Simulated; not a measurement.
Species: Cl I. Configuration: [Ne] 3s2 3p5 (the NIST ground configuration). All-electron calculation, scalar-relativistic Kohn-Sham, exchange-only LDA, spin-unpolarised, spherical densities, finite nucleus; Fermi nuclear charge, rms radius 3.3654 fm. Program: a radial shooting solver on a logarithmic mesh with Libxc functionals.

Local quantities along the radius. ELF = 1/(1 + alpha^2) is the electron localisation function; alpha = (tau - tau_W)/tau_unif compares the Pauli kinetic energy density with that of the uniform gas. tau is taken from the large components.

```
   r/bohr * ELF (the largest magnitude, 1, reaches the edge; | marks zero)
 0.006158 |                                                      *
 0.007828 |                                                      *
  0.01003 |                                                      *
  0.01285 |                                                      *
  0.01634 |                                                      *
  0.02094 |                                                      *
  0.02662 |                                                      *
  0.03411 |                                                      *
  0.04372 |                                                      *
  0.05557 |                                                     *
  0.07122 |                                                   *
  0.09053 |                                          *
    0.116 |                      *
   0.1487 |            *
    0.189 |                 *
   0.2422 |                                  *
   0.3079 |                                            *
   0.3945 |                                              *
   0.5056 |                                          *
   0.6427 |                 *
   0.8236 |    *
    1.047 |                    *
    1.342 |                                            *
    1.719 |                                              *
    2.186 |                                          *
    2.801 |                               *
    3.561 |              *
    4.563 |   *
    5.847 *
```

On this mesh the ELF has minima near r = 0.15, 0.82 bohr, which separate the shells, and maxima near 0.39 (0.86), 1.7 (0.86).

The run behind this took 0.05 s on one thread of Arm Neoverse V1. The host was shared with other jobs, which can slow a run.
